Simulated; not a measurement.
Effect of the nuclear size on neutral oganesson, [Rn] 5f14 6d10 7s2 7p6. Method: Dirac Kohn-Sham, PBE, spin-unpolarised, spherical densities, finite nucleus; Fermi nuclear charge, rms radius 6.14 fm; computed with a radial shooting solver on a logarithmic mesh with Libxc functionals. The rms radius is varied about that value; shifts are against it.

rms radius (fm)	total energy shift (eV)	density at nucleus (e/bohr^3)	1s1/2 shift (meV)	2s1/2 shift (meV)	6s1/2 shift (meV)	6p1/2 shift (meV)	7s1/2 shift (meV)	7p1/2 shift (meV)	7p3/2 shift (meV)
5.3315	-1250	7.096e+07	-427000	-98400	-572	-111	-100	-13.6	3.95
5.8775	-398	6.391e+07	-137000	-31400	-183	-35.6	-32.1	-4.37	1.26
6.1352	0	6.103e+07	0.000	0.000	0.000	0.000	0.000	0.000	0.000
6.4665	510	5.768e+07	175000	40200	234	45.8	41.0	5.62	-1.62
6.8223	1060	5.445e+07	362000	83200	483	94.9	84.8	11.6	-3.37

Slopes of the eigenvalues against <r^2> in GHz/fm^2, as finite differences over the two radii next to the reference (eigenvalue slopes, not the field-shift constants of lines): 1s1/2 1.04e+07, 2s1/2 2380000, 6s1/2 13800, 6p1/2 2710, 7s1/2 2430, 7p1/2 332, 7p3/2 -96.1.

Timing: 5 timed runs behind this needed 0.29 s of wall time each, on one thread (processor not recorded).
